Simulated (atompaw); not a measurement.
**Logarithmic derivatives: In (Z = 49), PAW (atompaw)**

atompaw 4.2.0.5 input, output lines left out:

```
In 49
GGA-PBE scalarrelativistic loggrid 1500 logderivrange -8 5 326
5 5 4 0 0 0
5 1 1
0 0 0
c
c
c
c
v
c
c
v
v
c
v
2
2.25 2.15 1.70 1.85
y
1.35
n
n
y
1.4
n
custom rrkj gramschmidtortho sinc
3 0 ultrasoft
2.25
2.25
1.40
2.25
2.25
2.25
```

The phase is arctan(r·u′/u) with u = r·R(r), unwrapped; energies in Ry, scanned from -8 to 5 Ry. A pole is an energy at which the radial function vanishes at the test radius. The pseudo phase is shifted by a multiple of π to meet the all-electron one at the reference energy, and phase errors are pseudo minus all-electron; the curves can meet again beyond the range given. Levels narrower than the energy grid can be missing from the lists of poles.

Question: For each channel, where are the poles, and over which energies does the pseudopotential scatter like the atom?

Answer:

```tsv
channel	radius (bohr)	reference energy (Ry)	poles, all-electron	poles, pseudo	unbroken range about the reference energy with phases within 0.05 rad	phase error 1 Ry above the reference energy (rad)
s	2.25	-0.60	2.42	-5.33, 2.42	above -5.3	-0.000
p	2.25	-0.19	-5.70, 4.01	-5.70, 3.16	below 2.7	-0.025
d	2.25	-1.37	-1.11	-1.11	the whole range	-0.001
```

Note: ghost state, extra bound levels that the all-electron valence spectrum of the same l lacks: s at -72.9 eV. A true bound ghost makes a file unfit for plane-wave use.

Phases in the d channel:

```tsv
E (Ry)	all-electron	pseudo
-8.00	1.412	1.411
-7.76	1.410	1.409
-7.52	1.407	1.406
-7.28	1.404	1.403
-7.04	1.401	1.401
-6.80	1.398	1.397
-6.56	1.395	1.394
-6.32	1.391	1.391
-6.08	1.388	1.387
-5.84	1.384	1.383
-5.60	1.379	1.378
-5.36	1.375	1.374
-5.12	1.370	1.369
-4.88	1.364	1.363
-4.64	1.358	1.357
-4.40	1.351	1.350
-4.16	1.344	1.343
-3.92	1.335	1.334
-3.68	1.326	1.324
-3.44	1.314	1.313
-3.20	1.300	1.299
-2.96	1.284	1.282
-2.72	1.261	1.260
-2.48	1.231	1.229
-2.24	1.183	1.182
-2.00	1.096	1.094
-1.76	0.864	0.862
-1.52	-0.323	-0.325
-1.28	-1.394	-1.394
-1.04	-1.609	-1.610
-0.80	-1.698	-1.698
-0.56	-1.751	-1.752
-0.32	-1.792	-1.792
-0.08	-1.827	-1.828
0.16	-1.862	-1.863
0.40	-1.899	-1.899
0.64	-1.940	-1.940
0.88	-1.988	-1.988
1.12	-2.047	-2.048
1.36	-2.124	-2.124
1.60	-2.226	-2.226
1.84	-2.369	-2.369
2.08	-2.575	-2.578
2.32	-2.869	-2.876
2.56	-3.239	-3.252
2.80	-3.607	-3.624
3.04	-3.896	-3.913
3.28	-4.098	-4.115
3.52	-4.238	-4.253
3.76	-4.337	-4.351
4.00	-4.410	-4.424
4.24	-4.466	-4.479
4.48	-4.510	-4.523
4.72	-4.546	-4.559
4.96	-4.576	-4.589
```

Time and hardware: the atompaw run behind this took 3.1 s on one thread (processor not recorded).
